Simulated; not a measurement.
All-electron atom: Ts+ in [Rn] 5f14 6d10 7s1 7p(1/2: 2, 3/2: 3) (not the ground configuration). Calculated with a radial shooting solver on a logarithmic mesh with Libxc functionals: Dirac Kohn-Sham, PBE, spin-unpolarised, spherical densities, finite nucleus; Fermi nuclear charge, rms radius 6.13 fm (estimated from 0.836 A^(1/3) + 0.57 fm).

Radial electron density D(r) = 4 pi r^2 rho(r):

r (bohr),D(r) (e/bohr)
0.0009488,95.40
0.001296,124.1
0.001785,156.8
0.002458,189.2
0.003358,214.4
0.004625,226.4
0.006319,219.9
0.008701,199.3
0.01189,183.8
0.01637,194.7
0.02236,226.6
0.0308,237.3
0.04241,208.4
0.05794,208.1
0.0798,245.1
0.109,210.6
0.1501,175.4
0.2051,193.9
0.2824,122.5
0.3859,83.15
0.5314,78.48
0.7318,45.64
0.9997,26.54
1.377,14.49
1.881,6.817
2.59,2.926
3.539,0.9800
4.873,0.1711
6.657,0.01235
9.168,0.0002104

D(r) has 5 maxima, at r = 0.00485, 0.0282, 0.0831, 0.195, 0.449 bohr, and minima at 0.0126, 0.0498, 0.143, 0.380 bohr, inside which lie 2.34, 10.40, 30.26, 63.60 electrons.

The run behind this took 0.27 s on one thread (processor not recorded).
